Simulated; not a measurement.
C2H7ClSi2 (`C=C[SiH]([SiH3])Cl`), one more setting.

```yaml
crystal:
  periodic: [false, false, false]
  atoms:
    - {symbol: C, position_ang: [-1.595851, -1.566834, 0.388123]}
    - {symbol: C, position_ang: [-0.903886, -0.538618, 0.643962]}
    - {symbol: Si, position_ang: [0.500775, -0.321601, 0.186129]}
    - {symbol: Si, position_ang: [0.929877, 1.869414, -0.469723]}
    - {symbol: Cl, position_ang: [2.221242, -0.769381, 1.757289]}
    - {symbol: H, position_ang: [-1.329060, -2.739969, -0.369439]}
    - {symbol: H, position_ang: [-2.548000, -2.038200, 0.494628]}
    - {symbol: H, position_ang: [-1.612256, -0.291424, 1.662961]}
    - {symbol: H, position_ang: [1.156393, -1.372016, -0.914030]}
    - {symbol: H, position_ang: [2.400307, 2.125110, -1.076721]}
    - {symbol: H, position_ang: [0.096407, 2.050628, -1.788228]}
    - {symbol: H, position_ang: [0.554196, 2.740015, 0.184432]}
basis:
  gaussian: {orbitals: cc-pVTZ, fitting: {mean_field: def2-universal-jkfit}}
hamiltonian: {xc: {name: B97}}
scf: {lower_state_search: full}
output: {forces: true}
```

```sh
$ dft run in.yaml --threads 4 --pin off --events-out ev --progress --plain --max-ram 10444MiB
```

Shortened log:

```
Functional definition: B97
660 factors; integrals over basis functions are off by at most 1.2e0 eV
mean field evaluation 1: about -30448.9334 eV, gradient 5.7e1 eV
mean field evaluation 2: about -30448.9352 eV, gradient 5.7e1 eV
mean field evaluation 4: about -30456.0480 eV, gradient 1.0e1 eV
mean field evaluation 8: about -30456.3881 eV, gradient 1.6e-1 eV
mean field evaluation 16: about -30456.3879 eV, gradient 3.3e-5 eV
mean field -30456.38788598 eV, -1119.2516107284 hartree, gradient 3.2e-5 eV, S^2 0.000000; 0 other end points of the search recorded, 0 dependent functions left out
reference -30456.38791733 eV, -1119.2516118806 hartree; 32, 32 occupied and 228, 228 virtual orbitals, 660 factors
Total energy: -30456.38791733 eV, -1119.2516118806 hartree
Atom 0 at    -1.595851    -1.566834     0.388123 Å, force    -1.922463    -9.270987    -5.158561 eV/Å
Atom 1 at    -0.903886    -0.538618     0.643962 Å, force   -15.471225    -0.333990     9.706566 eV/Å
Atom 2 at     0.500775    -0.321601     0.186129 Å, force    18.311253     1.347814    -4.920099 eV/Å
Atom 3 at     0.929877     1.869414    -0.469723 Å, force     5.106927    -8.884075    -9.875559 eV/Å
Atom 4 at     2.221242    -0.769381     1.757289 Å, force    -1.696881     0.474059    -1.036098 eV/Å
Atom 5 at    -1.329060    -2.739969    -0.369439 Å, force     0.769487     3.619715     1.245151 eV/Å
Atom 6 at    -2.548000    -2.038200     0.494628 Å, force    -1.130373     1.368492     1.660708 eV/Å
Atom 7 at    -1.612256    -0.291424     1.662961 Å, force     2.410760     1.224770    -2.490595 eV/Å
Atom 8 at     1.156393    -1.372016    -0.914030 Å, force    -1.323481     1.333241     1.221376 eV/Å
Atom 9 at     2.400307     2.125110    -1.076721 Å, force    -1.379778    -0.354259     0.954848 eV/Å
Atom 10 at     0.096407     2.050628    -1.788228 Å, force     0.365140    -0.289067     0.828987 eV/Å
Atom 11 at     0.554196     2.740015     0.184432 Å, force    -4.039365     9.764285     7.863277 eV/Å
Dipole moment:    -0.976270    -0.078572    -0.047004 e Å
```

Hardware: 4 threads of an INTEL XEON PLATINUM 8581C on a shared host. Wall time 4.2 s, peak host memory 0.51 GiB.

Hardware for the timed runs behind this: 4 threads of Intel Xeon Platinum 8581C. The machines were shared with other jobs. The program was a development build.
